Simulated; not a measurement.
Ionisation ladder of manganese, from Mn XI to Mn XXII. Each ion is in the ground configuration listed by NIST, and IE = E(next ion) - E(this ion). All-electron calculation, scalar-relativistic Kohn-Sham, r2SCAN, spin-unpolarised, spherical densities, finite nucleus; meta-GGA in the generalised Kohn-Sham scheme; Fermi nuclear charge, rms radius 3.7057 fm. Program: a radial shooting solver on a logarithmic mesh with Libxc functionals.

species,configuration,E (hartree),"IE, Delta-SCF (eV)",<r> HOMO (bohr),"IE, NIST (eV)",kind,error (eV)
Mn XI,[Ne] 3s2 3p3,-1119.35847,281.36,0.761,286.1,semi-emp.,-4.7
Mn XII,[Ne] 3s2 3p2,-1109.01866,310.74,0.746,314,semi-emp.,-3.7
Mn XIII,[Ne] 3s2 3p1,-1097.59913,340.55,0.731,344,semi-emp.,-3.1
Mn XIV,[Ne] 3s2,-1085.08416,404.83,0.722,403.0,semi-emp.,+1.9
Mn XV,[Ne] 3s1,-1070.20680,431.75,0.713,435.17,semi-emp.,-3.4
Mn XVI,[Ne],-1054.34021,1143.6,0.242,1134,semi-emp.,+9.9
Mn XVII,[He] 2s2 2p5,-1012.31331,1236.9,0.237,1224,semi-emp.,+12.8
Mn XVIII,[He] 2s2 2p4,-966.85645,1332.5,0.233,1320,semi-emp.,+12.2
Mn XIX,[He] 2s2 2p3,-917.88664,1430.1,0.228,1431,semi-emp.,-0.8
Mn XX,[He] 2s2 2p2,-865.33022,1529.3,0.224,1537,semi-emp.,-7.9
Mn XXI,[He] 2s2 2p1,-809.13000,1629.5,0.221,1643,semi-emp.,-13.7
Mn XXII,[He] 2s2,-749.24626,1793.0,0.253,1789,semi-emp.,+4.3

Reference values: NIST Atomic Spectra Database (exp. = measured, semi-emp. = semi-empirical, theory = theoretical value adopted there). Errors are taken from the NIST values before rounding. The ionisation energy per charge of the ion left behind rises most, in proportion, at Mn XVI ([Ne]), from 28.783 to 71.476 eV. Against the entries that are not theoretical the mean signed error is -0.2 % and the largest -1.7 %. Spin polarisation and multiplet splitting are left out, so open shells lie too high by an amount that depends on their filling.

Beside tabulated values, note that spin-unpolarised runs miss the spin-polarisation part of the exchange energy of open shells.

Time and hardware: 13 timed runs behind this took 0.03 to 3.8 s of wall time each (median 0.05 s), on one thread (processor not recorded).
